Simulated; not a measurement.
Reactions of C₃H₇FSi, SMILES `C=C[SiH](C)F`.

Gas-phase electronic energies from the program, PBE0-D4/def2-TZVP geometries. CCSD(T)/CBS is the MP2 limit (def2-TZVPP, def2-QZVPP) plus CCSD(T) − MP2 in def2-TZVPP, frozen cores. This one scheme is used for every species, atoms too. For atomizations the MP2-based limit and the directly extrapolated one differ by several kJ/mol either way, and by 10 to 25 for some Ge, Se and Sn compounds, so smaller differences from it don't rank the levels. No spin–orbit coupling; open shells (•) take unrestricted orbitals. Spin–orbit coupling would lower the free atoms: a little for C, F, Si. Each species was taken in one conformer, which may not be the lowest.

**Question.** Order these by ΔE at CCSD(T)/CBS, lowest first. (Estimate.)
A. `C=C[SiH](C)F` → `C=CC[SiH2]F`
B. `C=C[SiH](C)F` → 3 C• + F• + 7 H• + Si•
C. `C=C[SiH](C)F` + silanol → `C=C[SiH](C)O[SiH3]` + H–F
D. `C=C[SiH](C)F` + `N[SiH2]F` → `C=C[SiH](F)N[SiH2]F` + CH₄
E. `C=C[SiH](C)F` + H₂S → `C=C[SiH](C)S` + H–F
F. `C=C[SiH](C)F` + SiH₄ → `C=C[SiH3]` + `C[SiH2]F`
G. `C=C[SiH](C)F` + `O[SiH2]O` → `C[SiH](F)O[SiH2]O` + ethylene
H. `C=C[SiH](C)F` + ethanol → `CCO[SiH](C)F` + ethylene

**Answer.** G (-127.4 kJ/mol), H (-109.9 kJ/mol), D (-77.5 kJ/mol), F (+10.3 kJ/mol), C (+22.1 kJ/mol), A (+44.5 kJ/mol), E (+75.5 kJ/mol), B (+4770.1 kJ/mol).

Largest T1 diagnostic: 0.012, for Si•.

Wall times of runs on species here: PBE0-D4/def2-TZVP vibrational analysis (15 runs), 1.2 s to 7.6 min each. They ran on 2 to 4 threads of various AMD EPYC, Arm Neoverse and Intel Xeon processors (where recorded), plus one NVIDIA H100 GPU for 2 of the runs. Some shared hosts and GPUs; development build.
